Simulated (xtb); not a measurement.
H4Al2F2, singlet, from a rough starting geometry (GFN-xTB shapes and energies of metal compounds can be far from the true ones).

The xtb input:
```
$ xtb mol.xyz --gfn 2 --opt vtight --json

# file mol.xyz
8

Al     1.38788477    -0.03029649     0.03090081
Al    -1.42649772     0.01529817     0.01037149
F     -0.01778636     1.16604789    -0.00486746
H      2.09933114     0.01487648     1.35520455
H      2.02958717    -0.04227651    -1.40984515
F     -0.02112747    -1.12735198     0.01188585
H     -2.04042744    -0.01570038     1.38228899
H     -2.02907201    -0.03072560    -1.37975959
```

**Question.** What does this run give for the HOMO-LUMO gap, dipole moment, total energy at the end of the optimisation?

**Answer.** 
| Item | Result |
|---|---|
| HOMO-LUMO gap | 5.70 eV |
| dipole moment | 0.00 D |
| total energy at the end of the optimisation | -13.8657 Eh |
